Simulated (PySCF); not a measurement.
A series of related molecules.

All values: PBE0/pcSseg-1 (PySCF) at GFN2-xTB geometries, gas phase, one conformer each.

Question: Rank by LUMO energy, highest first.
A. `S(C)[Si@@H](N)[SiH2][SiH2]C#N`
B. `N#C[SiH2][Si@@H]1CS[Si@@H]1N`
C. `S(CC)[Si@H](N)[SiH2][SiH2]C#N`
D. `CS[Si@@H](N)C[SiH2][SiH2]C#N`

Answer: D (-0.75 eV), C (-1.13 eV), A (-1.37 eV), B (-1.52 eV).

Question: Rank by the highest Hirshfeld charge on any atom, highest value first.
A. `CS[Si@@H](N)C[SiH2][SiH2]C#N`
B. `CS[SiH2][SiH2][SiH2]C#N`
C. `CS[Si@@H](N)[SiH2]CC#N`

Answer: A (+0.359 e), B (+0.297 e), C (+0.283 e).

All values together:

```csv
SMILES,change,formula,μ (D),HOMO (eV),LUMO (eV),lowest IAO charge (e),highest IAO charge (e),lowest Hirshfeld charge (e),highest Hirshfeld charge (e)
CS[Si@@H](N)[SiH2][SiH2]C#N,parent,C2H10N2SSi3,5.11,-6.92,-1.37,-0.845 (N),+0.729 (Si),-0.315 (N),+0.293 (Si)
N#C[SiH2][Si@@H]1CS[Si@@H]1N,ring closed by a new Si-C bond,C2H8N2SSi3,1.78,-6.98,-1.52,-0.854 (N),+0.727 (Si),-0.317 (N),+0.297 (Si)
CCS[Si@H](N)[SiH2][SiH2]C#N,H on C replaced by CH3,C3H12N2SSi3,1.54,-6.93,-1.13,-0.841 (N),+0.706 (Si),-0.309 (N),+0.290 (Si)
CS[SiH2][SiH2][SiH2]C#N,terminal N group replaced by H,C2H9NSSi3,3.11,-6.98,-1.20,-0.497 (C),+0.472 (Si),-0.203 (N),+0.297 (Si)
CO[Si@@H](N)[SiH2][SiH2]C#N,S replaced by O,C2H10N2OSi3,4.49,-7.41,-0.86,-0.848 (N),+1.020 (Si),-0.317 (N),+0.369 (Si)
CS[Si@@H](N)C[SiH2][SiH2]C#N,CH2 inserted into a Si-Si bond,C3H12N2SSi3,3.87,-6.78,-0.75,-0.833 (N),+0.955 (Si),-0.294 (N),+0.359 (Si)
CS[Si@@H](N)[SiH2]CC#N,Si replaced by C,C3H10N2SSi2,3.14,-6.95,-0.80,-0.849 (N),+0.694 (Si),-0.314 (N),+0.283 (Si)
N#C[SiH2][SiH2][Si@@H](N)S,terminal C group replaced by H,CH8N2SSi3,2.68,-7.30,-1.23,-0.846 (N),+0.741 (Si),-0.312 (N),+0.297 (Si)
```

Conformers: `[CH3:1][S:2][Si@@H:3]([NH2:4])[SiH2:5][SiH2:6][C:7]#[N:8]` with C1–S2–Si3–N4 -175°, S2–Si3–N4–H -29° and -169°, S2–Si3–Si5–Si6 -126°, Si3–Si5–Si6–C7 107°; `[N:1]#[C:2][SiH2:3][Si@@H:4]1[CH2:5][S:6][Si@@H:7]1[NH2:8]` with C2–Si3–Si4–C5 156°, S6–Si7–N8–H 39° and 179°; `[CH3:1][CH2:2][S:3][Si@H:4]([NH2:5])[SiH2:6][SiH2:7][C:8]#[N:9]` with C1–C2–S3–Si4 -82°, C2–S3–Si4–N5 -52°, S3–Si4–N5–H 176° and -46°, S3–Si4–Si6–Si7 162°, Si4–Si6–Si7–C8 -9°; `[CH3:1][S:2][SiH2:3][SiH2:4][SiH2:5][C:6]#[N:7]` with C1–S2–Si3–Si4 -172°, S2–Si3–Si4–Si5 60°, Si3–Si4–Si5–C6 51°; `[CH3:1][O:2][Si@@H:3]([NH2:4])[SiH2:5][SiH2:6][C:7]#[N:8]` with C1–O2–Si3–N4 59°, O2–Si3–N4–H -178° and 43°, O2–Si3–Si5–Si6 -4°, Si3–Si5–Si6–C7 33°; `[CH3:1][S:2][Si@@H:3]([NH2:4])[CH2:5][SiH2:6][SiH2:7][C:8]#[N:9]` with C1–S2–Si3–N4 175°, S2–Si3–N4–H 72° and -60°, S2–Si3–C5–Si6 175°, Si3–C5–Si6–Si7 60°, C5–Si6–Si7–C8 34°; `[CH3:1][S:2][Si@@H:3]([NH2:4])[SiH2:5][CH2:6][C:7]#[N:8]` with C1–S2–Si3–N4 -61°, S2–Si3–N4–H -43° and 178°, S2–Si3–Si5–C6 -127°, Si3–Si5–C6–C7 -47°; `[N:1]#[C:2][SiH2:3][SiH2:4][Si@@H:5]([NH2:6])[SH:7]` with C2–Si3–Si4–Si5 49°, Si3–Si4–Si5–N6 -8°, Si4–Si5–N6–H 156° and -60°, Si4–Si5–S7–H 68°.

Question: Give the shifts from the parent, `CS[Si@@H](N)[SiH2][SiH2]C#N`.

Answer: 
```json
{"SMILES": "N#C[SiH2][Si@@H]1CS[Si@@H]1N", "change in μ (D)": "-3.33", "change in HOMO (eV)": "-0.06", "change in LUMO (eV)": "-0.15"}
{"SMILES": "CCS[Si@H](N)[SiH2][SiH2]C#N", "change in μ (D)": "-3.57", "change in HOMO (eV)": "-0.01", "change in LUMO (eV)": "+0.24"}
{"SMILES": "CS[SiH2][SiH2][SiH2]C#N", "change in μ (D)": "-2.00", "change in HOMO (eV)": "-0.06", "change in LUMO (eV)": "+0.17"}
{"SMILES": "CO[Si@@H](N)[SiH2][SiH2]C#N", "change in μ (D)": "-0.62", "change in HOMO (eV)": "-0.49", "change in LUMO (eV)": "+0.51"}
{"SMILES": "CS[Si@@H](N)C[SiH2][SiH2]C#N", "change in μ (D)": "-1.24", "change in HOMO (eV)": "+0.14", "change in LUMO (eV)": "+0.62"}
{"SMILES": "CS[Si@@H](N)[SiH2]CC#N", "change in μ (D)": "-1.97", "change in HOMO (eV)": "-0.03", "change in LUMO (eV)": "+0.57"}
{"SMILES": "N#C[SiH2][SiH2][Si@@H](N)S", "change in μ (D)": "-2.43", "change in HOMO (eV)": "-0.38", "change in LUMO (eV)": "+0.14"}
```

Cost: 8 timed runs behind this (PBE0/pcSseg-1 NMR shielding; inputs of 15 to 21 atoms) took 50 s to 2.3 min of wall time each (median 96 s), on one thread of various Arm Neoverse and Intel Xeon processors. The hosts were shared with other jobs.
